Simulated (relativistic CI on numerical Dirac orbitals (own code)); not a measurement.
# Inner-shell lines of Pa⁷¹⁺

These numbers are calculated, not measured: Dirac-Coulomb-Breit CI, separate exchange-only KLI orbitals for each configuration, model QED (radiative potential, 1s self-energy scaled to tabulated hydrogen-like ionisation energies), unscaled Slater integrals (own radial code, finite nucleus).

CI space (outside the closed core 1s2 2p6 3s2 3p6): 2s2.3d2, 2s.3d2.4p. Levels of other configurations are missing.

The table holds the strongest lines. The upper levels have an inner-shell vacancy. Auger decay, open to those above the ionisation limit, is not computed, and radiative decays to configurations outside the model are missing too. Absolute energies can be off by a few tenths of a per cent, so close lines can change order. LS names give the leading component, which can be well under half, for lower levels too. Brackets number the levels in order of energy.

```csv
E (eV),Upper,Lower,A (s⁻¹),gA (s⁻¹)
21501.6,2s.3d2.4p 5D°_2 [22],2s2.3d2 3P_1 [6],2.26e+14,1.13e+15
21501.8,2s.3d2.4p 3G°_3 [11],2s2.3d2 3F_2 [1],3.61e+14,2.53e+15
21503.3,2s.3d2.4p 5G°_4 [16],2s2.3d2 3F_3 [3],3.43e+14,3.09e+15
21504.0,2s.3d2.4p 3G°_5 [21],2s2.3d2 1G_4 [5],3.58e+14,3.94e+15
21508.0,2s.3d2.4p 3F°_4 [24],2s2.3d2 1G_4 [5],1.76e+14,1.58e+15
21508.5,2s.3d2.4p 5D°_4 [42],2s2.3d2 3F_4 [7],1.66e+14,1.50e+15
21509.7,2s.3d2.4p 3G°_5 [43],2s2.3d2 3F_4 [7],3.59e+14,3.95e+15
21511.7,2s.3d2.4p 3G°_3 [23],2s2.3d2 3P_2 [4],2.21e+14,1.55e+15
21512.2,2s.3d2.4p 3F°_3 [19],2s2.3d2 3F_3 [3],2.18e+14,1.53e+15
21514.5,2s.3d2.4p 3D°_3 [45],2s2.3d2 1D_2 [8],3.63e+14,2.54e+15
21517.3,2s.3d2.4p 3H°_4 [26],2s2.3d2 1G_4 [5],1.96e+14,1.76e+15
21521.3,2s.3d2.4p 3G°_3 [29],2s2.3d2 1G_4 [5],3.35e+14,2.35e+15
21532.7,2s.3d2.4p 3D°_3 [46],2s2.3d2 3F_4 [7],3.60e+14,2.52e+15
21534.1,2s.3d2.4p 3G°_4 [47],2s2.3d2 3F_4 [7],2.02e+14,1.82e+15
21866.8,2s.3d2.4p 3G°_5 [62],2s2.3d2 1G_4 [5],1.30e+14,1.43e+15
21867.5,2s.3d2.4p 3F°_4 [63],2s2.3d2 1G_4 [5],1.50e+14,1.35e+15
21868.0,2s.3d2.4p 3F°_3 [54],2s2.3d2 3F_3 [3],2.18e+14,1.52e+15
21868.4,2s.3d2.4p 5F°_5 [83],2s2.3d2 3F_4 [7],1.31e+14,1.44e+15
21869.2,2s.3d2.4p 3F°_2 [37],2s2.3d2 3F_2 [1],3.79e+14,1.90e+15
21869.3,2s.3d2.4p 3D°_1 [41],2s2.3d2 3P_0 [2],4.25e+14,1.27e+15
21869.9,2s.3d2.4p 3G°_3 [38],2s2.3d2 3F_2 [1],2.76e+14,1.93e+15
21870.3,2s.3d2.4p 3D°_1 [39],2s2.3d2 3F_2 [1],3.84e+14,1.15e+15
21870.9,2s.3d2.4p 3D°_2 [55],2s2.3d2 3F_3 [3],2.60e+14,1.30e+15
21873.2,2s.3d2.4p 3G°_4 [56],2s2.3d2 3F_3 [3],2.15e+14,1.94e+15
21873.8,2s.3d2.4p 3F°_4 [84],2s2.3d2 3F_4 [7],2.59e+14,2.33e+15
21876.2,2s.3d2.4p 3D°_3 [85],2s2.3d2 3F_4 [7],3.09e+14,2.16e+15
21878.1,2s.3d2.4p 1F°_3 [71],2s2.3d2 1G_4 [5],3.69e+14,2.58e+15
21878.5,2s.3d2.4p 3D°_2 [69],2s2.3d2 3P_2 [4],2.64e+14,1.32e+15
21879.7,2s.3d2.4p 1G°_4 [74],2s2.3d2 1G_4 [5],1.92e+14,1.73e+15
21880.0,2s.3d2.4p 3P°_2 [89],2s2.3d2 1D_2 [8],3.26e+14,1.63e+15
21883.1,2s.3d2.4p 3H°_5 [75],2s2.3d2 1G_4 [5],3.06e+14,3.37e+15
21884.6,2s.3d2.4p 1P°_1 [99],2s2.3d2 1S_0 [9],4.23e+14,1.27e+15
21890.0,2s.3d2.4p 3D°_3 [95],2s2.3d2 1D_2 [8],2.43e+14,1.70e+15
21893.4,2s.3d2.4p 3F°_4 [90],2s2.3d2 3F_4 [7],1.68e+14,1.51e+15
21894.1,2s.3d2.4p 3G°_5 [91],2s2.3d2 3F_4 [7],3.06e+14,3.37e+15
```

Timing: the calculation behind this took 0.11 s of wall time on one thread (processor not recorded).
